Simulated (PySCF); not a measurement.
## Dipole response of Rn(44+) (radon, charge +44)

[Kr] 4d6, high-spin 5D determinant. Calculation: PySCF 2.14, in an uncontracted even-tempered set (17 s from 5.2 bohr⁻², ratio 2.5; 12 p from 6.7 bohr⁻², ratio 2.5; 9 d from 6.7 bohr⁻², ratio 2.5; 4 f from 31 bohr⁻², ratio 2.7; 3 g from 46 bohr⁻², ratio 2.7); the non-relativistic Hamiltonian (point nucleus). Coupled (time-dependent) response in atomic units; α is the mean over directions.

```tsv
method	mean α (bohr³)	α xx, yy, zz	C₆ (like pair)	S(−4)
UHF	0.02147	0.02010, 0.02010, 0.02421	0.004868	0.0002279
```

S(−4) is the Cauchy moment in α(ω) = α(0) + S(−4) ω² + …

Spin-orbit coupling is absent.

α(iu) at UHF:

| u (hartree) | α(iu) (bohr³) |
| --- | --- |
| 0 | 0.02147 |
| 1.00 | 0.02125 |
| 2.00 | 0.02061 |
| 4.00 | 0.01855 |
| 6.00 | 0.01617 |
| 8.00 | 0.01402 |
| 10.0 | 0.01224 |
| 15.0 | 0.009163 |
| 20.0 | 0.007288 |
| 30.0 | 0.005163 |
| 50.0 | 0.003238 |

A single London oscillator, α(iu) = α/(1 + u²/ω²), gives C₆ = (3/4) ω α². Matching the computed C₆ needs ω = 4 × 0.004868 / (3 × 0.02147²) = 14.1 hartree.

For an ion, C₆ is the dispersion term alone; charge-induced terms of lower order in 1/R come first.

The components differ because the open shell of this determinant is not spherical; for a pure term their mean is the scalar polarisability.

A non-relativistic calculation at this Z misses sizeable relativistic shifts. Spin-orbit coupling is strong in this species (close to jj coupling), so the high-spin LS determinant is a model state, not a physical level.
